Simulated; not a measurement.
In(NH2tBu)Me3 (C₇H₂₀InN). Total charge 0; singlet. Geometry PBE-D4/def2-SVP.

Cartesian coordinates in Å:
```
In 0.994 -0.888 -1.358
N 0.154 0.929 0.076
C -0.855 0.812 1.170
C -1.047 2.176 1.858
C -2.174 0.341 0.542
C -0.339 -0.225 2.177
H 1.031 1.313 0.459
H -0.165 1.629 -0.610
H -0.097 2.537 2.305
H -1.796 2.109 2.674
H -1.403 2.942 1.138
H -2.545 1.071 -0.208
H -2.047 -0.634 0.034
H -2.955 0.235 1.321
H -0.201 -1.212 1.695
H 0.637 0.083 2.606
H -1.055 -0.339 3.015
C -0.861 -1.563 -2.339
H -1.502 -0.703 -2.623
H -1.451 -2.245 -1.694
H -0.609 -2.112 -3.270
C 1.991 -2.160 0.144
H 2.779 -2.766 -0.348
H 1.287 -2.858 0.639
H 2.481 -1.544 0.926
C 2.259 0.576 -2.431
H 2.973 1.080 -1.746
H 1.654 1.354 -2.941
H 2.860 0.063 -3.210
```

In the def2 sets In takes a core potential; there is no spin–orbit coupling. Single mean-field runs in def2-TZVP are fitted with def2-universal-jkfit.

Q: Estimate the orbital energies around the gap (eV) with PBE-D4/def2-SVP, r2SCAN-D4/def2-TZVP, B97M-V/def2-TZVP, PBE0-D4/def2-SVP, PBE0-D4/def2-TZVP.

A: 
```json
{"orbital": "HOMO−5", "PBE-D4/def2-SVP": "-8.42", "r2SCAN-D4/def2-TZVP": "-8.91", "B97M-V/def2-TZVP": "-9.01", "PBE0-D4/def2-SVP": "-9.93", "PBE0-D4/def2-TZVP": "-10.03"}
{"orbital": "HOMO−4", "PBE-D4/def2-SVP": "-8.33", "r2SCAN-D4/def2-TZVP": "-8.74", "B97M-V/def2-TZVP": "-8.88", "PBE0-D4/def2-SVP": "-9.79", "PBE0-D4/def2-TZVP": "-9.82"}
{"orbital": "HOMO−3", "PBE-D4/def2-SVP": "-8.29", "r2SCAN-D4/def2-TZVP": "-8.69", "B97M-V/def2-TZVP": "-8.77", "PBE0-D4/def2-SVP": "-9.73", "PBE0-D4/def2-TZVP": "-9.78"}
{"orbital": "HOMO−2", "PBE-D4/def2-SVP": "-6.58", "r2SCAN-D4/def2-TZVP": "-6.98", "B97M-V/def2-TZVP": "-7.13", "PBE0-D4/def2-SVP": "-7.97", "PBE0-D4/def2-TZVP": "-8.04"}
{"orbital": "HOMO−1", "PBE-D4/def2-SVP": "-5.15", "r2SCAN-D4/def2-TZVP": "-5.50", "B97M-V/def2-TZVP": "-5.57", "PBE0-D4/def2-SVP": "-6.34", "PBE0-D4/def2-TZVP": "-6.43"}
{"orbital": "HOMO", "PBE-D4/def2-SVP": "-5.11", "r2SCAN-D4/def2-TZVP": "-5.46", "B97M-V/def2-TZVP": "-5.52", "PBE0-D4/def2-SVP": "-6.30", "PBE0-D4/def2-TZVP": "-6.39"}
{"orbital": "LUMO", "PBE-D4/def2-SVP": "-0.22", "r2SCAN-D4/def2-TZVP": "-0.18", "B97M-V/def2-TZVP": "-0.69", "PBE0-D4/def2-SVP": "0.63", "PBE0-D4/def2-TZVP": "0.09"}
{"orbital": "LUMO+1", "PBE-D4/def2-SVP": "0.34", "r2SCAN-D4/def2-TZVP": "0.37", "B97M-V/def2-TZVP": "-0.07", "PBE0-D4/def2-SVP": "1.08", "PBE0-D4/def2-TZVP": "0.60"}
{"orbital": "LUMO+2", "PBE-D4/def2-SVP": "0.96", "r2SCAN-D4/def2-TZVP": "0.89", "B97M-V/def2-TZVP": "0.34", "PBE0-D4/def2-SVP": "1.79", "PBE0-D4/def2-TZVP": "0.95"}
{"orbital": "LUMO+3", "PBE-D4/def2-SVP": "1.04", "r2SCAN-D4/def2-TZVP": "0.96", "B97M-V/def2-TZVP": "0.38", "PBE0-D4/def2-SVP": "1.89", "PBE0-D4/def2-TZVP": "0.97"}
{"orbital": "LUMO+4", "PBE-D4/def2-SVP": "1.24", "r2SCAN-D4/def2-TZVP": "1.33", "B97M-V/def2-TZVP": "1.03", "PBE0-D4/def2-SVP": "2.17", "PBE0-D4/def2-TZVP": "1.74"}
{"orbital": "LUMO+5", "PBE-D4/def2-SVP": "1.52", "r2SCAN-D4/def2-TZVP": "1.69", "B97M-V/def2-TZVP": "1.19", "PBE0-D4/def2-SVP": "2.45", "PBE0-D4/def2-TZVP": "1.83"}
```

Wall time of the runs with 29 atoms in the input: PBE0-D4/def2-SVP single point, 2.1 s; PBE-D4/def2-SVP single point, 2.8 s; r2SCAN-D4/def2-TZVP single point, 3.7 s; B97M-V/def2-TZVP single point, 4 s; PBE0-D4/def2-TZVP single point, 4.9 s. They ran on one NVIDIA H100 GPU, with 2 threads of AMD EPYC 7R13. Launch command: `dft run in.yaml --threads 2 --pin off --events-out ev --progress --plain --max-ram 22528MiB --backend cuda --devices 0, --max-vram 18GiB`. This isn't a like-for-like benchmark. The hosts and some GPUs were shared, and the program was a development build.
